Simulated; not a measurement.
## Match the barriers

Saddle point of C2H11NSi, closed shell (C₂H₉NSi (CN[SiH2]C) + H₂ → CH₆Si ([CH3][SiH3]) + CH₅N ([CH3][NH2]); bonds formed: Si1–H8, N2–H7; bonds broken: Si1–N2, H7–H8), PBE0-D4/def2-TZVP structure:

```json
{"atom": "Si1", "x (Å)": "-0.5800", "y (Å)": "0.5498", "z (Å)": "0.2577"}
{"atom": "N2", "x (Å)": "0.5110", "y (Å)": "-0.7448", "z (Å)": "-0.5424"}
{"atom": "C3", "x (Å)": "0.7035", "y (Å)": "-0.5964", "z (Å)": "-1.9818"}
{"atom": "H4", "x (Å)": "-0.5667", "y (Å)": "1.8731", "z (Å)": "-0.4118"}
{"atom": "H5", "x (Å)": "-1.8680", "y (Å)": "-0.0411", "z (Å)": "-0.2939"}
{"atom": "C6", "x (Å)": "-0.8072", "y (Å)": "0.3977", "z (Å)": "2.1069"}
{"atom": "H7", "x (Å)": "1.2809", "y (Å)": "-0.0960", "z (Å)": "0.0910"}
{"atom": "H8", "x (Å)": "1.2741", "y (Å)": "0.9342", "z (Å)": "0.6423"}
{"atom": "H9", "x (Å)": "0.2952", "y (Å)": "-1.7001", "z (Å)": "-0.2728"}
{"atom": "H10", "x (Å)": "-0.2462", "y (Å)": "-0.6499", "z (Å)": "-2.5193"}
{"atom": "H11", "x (Å)": "1.1517", "y (Å)": "0.3834", "z (Å)": "-2.1641"}
{"atom": "H12", "x (Å)": "1.3790", "y (Å)": "-1.3610", "z (Å)": "-2.3676"}
{"atom": "H13", "x (Å)": "-0.3557", "y (Å)": "-0.5372", "z (Å)": "2.4537"}
{"atom": "H14", "x (Å)": "-0.3046", "y (Å)": "1.2114", "z (Å)": "2.6304"}
{"atom": "H15", "x (Å)": "-1.8671", "y (Å)": "0.3769", "z (Å)": "2.3720"}
```

Program: an electronic-structure code. Basis: def2-TZVPP, with def2-QZVPP for the basis limit. Cores are frozen in the correlated methods. B3LYP uses VWN-RPA correlation. Extrapolation: Hartree–Fock as exp(−7.88 √X), correlation as X^−2.97. Four methods, as single points on the PBE0-D4 structures, gave these electronic barriers from the start structure: 129.7, 193.2, 208.3, 250.9 kJ/mol.

The methods were, in alphabetical order, B3LYP-D4, BHLYP-D4, HF, SPW92. Which gave which? (Judge from chemistry; the calculation decides.)

By the calculation: SPW92 129.7; B3LYP-D4 193.2; BHLYP-D4 208.3; HF 250.9 kJ/mol. For comparison, CCSD(T) at an estimated basis limit (MP2 extrapolated from triple and quadruple zeta, plus CCSD(T) − MP2 in triple zeta) gives 198.9 kJ/mol.

No T1 diagnostic of these runs exceeds 0.011.

Labels in which every atom is bracketed show which atoms are joined, not bond orders.

For scale, one of the runs: CCSD(T)/def2-TZVPP, 289 basis functions, launched by `dft run in.yaml --threads 8 --pin off --events-out ev --progress --plain --max-ram 19148MiB`. Hardware: 8 CPU threads of an Intel Xeon 6975P-C, shared host. Wall time 27 s; peak host memory 9.8 GiB.
